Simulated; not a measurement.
`F[SiH2][SiH](F)S` + H–F → `F[SiH2][SiH](F)F` + H₂S at 400 K and 1 bar (ligand exchange at the Si–S bond).

Computed with an electronic-structure code on PBE0-D4/def2-TZVP structures; ΔE is electronic, products minus reactants. CCSD(T)/CBS is the MP2 limit (def2-TZVPP, def2-QZVPP) plus CCSD(T) − MP2 in def2-TZVPP, frozen cores. This one scheme is used for every species. One conformer a species, not always the lowest.

```json
{"species": "`F[SiH2][SiH](F)S`", "CCSD(T)/CBS energy (Eh)": "-1178.07420", "H − E (kJ/mol)": "146.6", "S (J/(mol·K))": "410.3"}
{"species": "H–F", "CCSD(T)/CBS energy (Eh)": "-100.39570", "H − E (kJ/mol)": "36.5", "S (J/(mol·K))": "182.2"}
{"species": "`F[SiH2][SiH](F)F`", "CCSD(T)/CBS energy (Eh)": "-879.52477", "H − E (kJ/mol)": "124.0", "S (J/(mol·K))": "387.4"}
{"species": "H₂S", "CCSD(T)/CBS energy (Eh)": "-398.97279", "H − E (kJ/mol)": "53.4", "S (J/(mol·K))": "215.9"}
```

H − E and S are ideal-gas, rigid-rotor, harmonic terms from PBE0-D4/def2-TZVP, for one conformer and one mirror image of each species. 1 Eh = 2625.50 kJ/mol, R = 8.31446 J/(mol·K).

Problem. By hand: ΔE, ΔH, ΔS and ΔG.

Solution. ΔE = (-879.52477) + (-398.97279) − (-1178.07420) − (-100.39570) = -0.02766 Eh = -72.6 kJ/mol. Δ(H − E) = 124.0 + 53.4 − 146.6 − 36.5 = -5.7, so ΔH = -78.3 kJ/mol. ΔS = 387.4 + 215.9 − 410.3 − 182.2 = 10.8 J/(mol·K). ΔG = -78.3 − 400 × (10.8)/1000 = -82.6 kJ/mol.

Problem. By hand: the equilibrium constant, and the temperature at which ΔG would vanish if ΔH and ΔS stayed fixed.

Solution. log₁₀ K = −ΔG/(RT ln 10) = 10.8. ΔH and −TΔS have one sign here, so there is no such temperature.

The number of gas molecules stays the same, so ΔS is small and ΔH decides. A doubt of 5 kJ/mol in ΔE shifts log₁₀ K by 0.7 here. Other conformers and mirror images would add mixing entropy, several J/(mol·K) or more a flexible species. Modes under 60 cm⁻¹, often nearly free rotors, make the harmonic entropy too high. These are equilibria of isolated gas molecules and say nothing of rates. Largest T1 diagnostic: 0.012 (customary marks: 0.02 for closed shells, 0.045 for open ones).

ΔS is within the doubt of such terms, so its sign, and with it that verdict, could turn.

Wall-clock times of runs on species here (2 to 9 atoms): PBE0-D4/def2-TZVPP single point (4 runs), 0.15 to 3.4 s each on 2 to 4 threads; CCSD(T)/def2-QZVPP single point (2 runs), 0.75 to 8 s each on 2 threads; PBE0-D4/def2-TZVP relaxation (4 runs), 0.6 to 38 s each on 2 to 4 threads; MP2/def2-QZVPP single point (2 runs), 9.5 to 19 s each on 4 threads; CCSD(T)/def2-TZVPP single point (4 runs), 0.25 s to 2.3 min each on 2 to 4 threads; PBE0-D4/def2-TZVP vibrational analysis (4 runs), 1.2 s to 2.1 min each on 2 to 4 threads. They ran on AMD EPYC 7B13 or Arm Neoverse V1 (where recorded). Some hosts were shared, so the times are rough. The program was a development build.
